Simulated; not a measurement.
Bh II, 106 electrons, occupied as [Rn] 5f14 6d4 7s2.

Calculated with a radial shooting solver on a logarithmic mesh with Libxc functionals: Dirac Kohn-Sham, LDA (Slater exchange, Perdew-Wang correlation), spin-unpolarised, spherical densities, finite nucleus; open shells fill j = l - 1/2 first; Fermi nuclear charge, rms radius 5.97 fm (estimated from 0.836 A^(1/3) + 0.57 fm).

Energy parts (hartree):
| part | energy |
|---|---|
| total | -41772.4784 |
| kinetic | 56808.7857 |
| electron-nucleus | -113070.7792 |
| Hartree | 15109.7624 |
| exchange-correlation | -620.2472 |

Orbitals (lengths in bohr, moments of r in powers of bohr; <r^-3> diverges for s and p1/2):
orbital  occ.  eigenvalue (hartree)    <r^-3>
1s1/2       2             -6215.622         -
2s1/2       2             -1235.490         -
2p1/2       2             -1201.295         -
2p3/2       4             -893.2846     62060
3s1/2       2             -326.6671         -
3p1/2       2             -310.1611         -
3p3/2       4             -236.4849     16490
3d3/2       4             -210.4601      2979
3d5/2       6             -197.1491      2063
4s1/2       2             -90.79302         -
4p1/2       2             -82.85569         -
4p3/2       4             -62.25240      4718
4d3/2       4             -49.78829     827.0
4d5/2       6             -46.30354     553.1
4f5/2       6             -29.88465     148.0
4f7/2       8             -28.87979     135.2
5s1/2       2             -22.49788         -
5p1/2       2             -19.04822         -
5p3/2       4             -13.35142      1295
5d3/2       4              -8.31022     200.6
5d5/2       6              -7.48559     131.0
5f5/2       6              -1.71092     23.11
5f7/2       8              -1.56047     20.58
6s1/2       2              -3.87958         -
6p1/2       2              -2.73935         -
6p3/2       4              -1.71769     214.5
6d3/2       4              -0.50940     17.17
6d5/2       0              -0.44242     10.25
6f5/2       0              -0.03442  0.004148
6f7/2       0              -0.03440  0.004101
7s1/2       2              -0.54730         -
7p1/2       0              -0.33392         -
7p3/2       0              -0.24080     19.86
7d3/2       0              -0.07963     1.123
7d5/2       0              -0.07506    0.7339

The highest occupied level is 6d3/2 at -13.861 eV. Summed over all electrons, <r^2> = 71.33 bohr^2, which gives a Langevin (diamagnetic) susceptibility term of -56.5 x 10^-6 cm^3/mol. The density falls to 0.001 e/bohr^3 at r = 4.36 bohr.

Timing: the run behind this took 0.21 s of wall time on one thread (processor not recorded).
